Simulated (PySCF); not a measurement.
**Spinor energies of Hs⁹⁹⁺ (hassium, charge +99)**

Start: [He] 2s2 2p5; 2p1/2 filled at m_j = +1/2; 2p3/2 filled at m_j = -3/2, -1/2, +1/2, +3/2. Calculated with PySCF 2.14 in an uncontracted even-tempered set (16 s from 110 bohr⁻², ratio 2.4; 14 p from 150 bohr⁻², ratio 2.4; 5 d from 490 bohr⁻², ratio 2.6; 4 f from 730 bohr⁻², ratio 2.6): generalised Hartree-Fock with the X2C-1e Hamiltonian and a Gaussian nucleus; one run each with spin-orbit coupling (SO) screened by Boettger's factors, then bare. This is a chosen level, not necessarily the ground level.

```tsv
spinor shell	electrons	ε, screened SO (eV)	ε, bare SO (eV)	weight of nominal j (bare SO)	rms radius, bare SO (bohr)
1s1/2	2	-186804.4	-186801.9	1.000	0.0116
2s1/2	2	-46506.0	-46505.6	1.000	0.0467
2p1/2	1	-45771.1	-45979.7	1.000	0.0380
2p3/2	4	-36577.8	-36543.5	1.000	0.0495
```

```
   quantity   screened SO       bare SO
E (hartree)  -25154.52139  -25157.13586
        M_J           1/2           1/2
       ⟨J²⟩         0.750         0.750
       ⟨L²⟩         2.112         2.117
       ⟨S²⟩         0.862         0.867
```

Each row is a mean over spinors that exchange with the open shell spreads, by up to 33.699 eV (2s1/2).

Breit and QED terms are absent; they matter most for the inner s and p1/2 levels.

Densities and radii are taken from the X2C orbitals without a picture-change correction, which distorts them close to the nucleus.
